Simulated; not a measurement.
Results of a calculation; reference values are marked as such.
A nucleus of charge 98.6 with 97 electrons, configuration [Rn] 5f11.

Code: a radial shooting solver on a logarithmic mesh with Libxc functionals. Model: scalar-relativistic Kohn-Sham, r2SCAN, spin-polarised, spherical densities, finite nucleus; open shells are filled with parallel spins first (spin-orbit coupling, left out, can overturn this in heavy ions); meta-GGA in the generalised Kohn-Sham scheme; Fermi nuclear charge, rms radius 5.85 fm (estimated from 0.836 A^(1/3) + 0.57 fm).

Energy parts (hartree):
part                       energy
total                 -33443.4406
kinetic                40557.1941
electron-nucleus      -85763.1725
Hartree                12298.6739
exchange-correlation    -536.1361

Orbitals (lengths in bohr, moments of r in powers of bohr):
| orbital | occ. | eigenvalue (hartree) | <1/r> | <r^2> |
|---|---|---|---|---|
| 1s down | 1 | -5061.637 | 139.7 | 0.0002140 |
| 1s up | 1 | -5061.637 | 139.7 | 0.0002140 |
| 2s down | 1 | -974.1536 | 33.01 | 0.003165 |
| 2s up | 1 | -974.1535 | 33.01 | 0.003165 |
| 2p up | 3 | -788.0831 | 26.42 | 0.002947 |
| 2p down | 3 | -788.0829 | 26.42 | 0.002947 |
| 3s up | 1 | -252.1358 | 12.09 | 0.02028 |
| 3s down | 1 | -252.1150 | 12.09 | 0.02028 |
| 3p up | 3 | -201.1549 | 10.26 | 0.02241 |
| 3p down | 3 | -201.1328 | 10.26 | 0.02241 |
| 3d up | 5 | -161.4202 | 9.424 | 0.01881 |
| 3d down | 5 | -161.4033 | 9.424 | 0.01881 |
| 4s up | 1 | -67.29322 | 5.290 | 0.09218 |
| 4s down | 1 | -67.28383 | 5.289 | 0.09220 |
| 4p up | 3 | -50.63911 | 4.571 | 0.1096 |
| 4p down | 3 | -50.63358 | 4.570 | 0.1096 |
| 4d up | 5 | -35.42730 | 4.122 | 0.1188 |
| 4d down | 5 | -35.42007 | 4.121 | 0.1188 |
| 4f up | 7 | -19.93429 | 3.779 | 0.1134 |
| 4f down | 7 | -19.91756 | 3.778 | 0.1134 |
| 5s up | 1 | -15.64437 | 2.422 | 0.3823 |
| 5s down | 1 | -15.58860 | 2.428 | 0.3811 |
| 5p up | 3 | -10.37398 | 2.068 | 0.4910 |
| 5p down | 3 | -10.29644 | 2.074 | 0.4893 |
| 5d up | 5 | -5.20628 | 1.737 | 0.6658 |
| 5d down | 5 | -5.11405 | 1.741 | 0.6646 |
| 6s up | 1 | -2.51683 | 1.026 | 1.874 |
| 6s down | 1 | -2.44629 | 1.016 | 1.904 |
| 6p up | 3 | -1.29428 | 0.7889 | 3.016 |
| 6p down | 3 | -1.25019 | 0.7777 | 3.090 |
| 5f up | 7 | -0.52337 | 1.158 | 1.697 |
| 5f down | 4 | -0.44079 | 1.138 | 1.834 |

The highest occupied level is 5f down at -11.995 eV. The spin density at the nucleus is -5.99 e/bohr^3 (1s 0.04, 2s -1.15, 3s -21.29, 4s 27.47, 5s -79.12, 6s 68.05). The density falls to 0.001 e/bohr^3 at r = 3.63 bohr. Summed over all electrons, <r^2> = 55.67 bohr^2, which gives a Langevin (diamagnetic) susceptibility term of -44.1 x 10^-6 cm^3/mol.

The calculation behind this took 0.44 s (wall time) on one thread (processor not recorded).
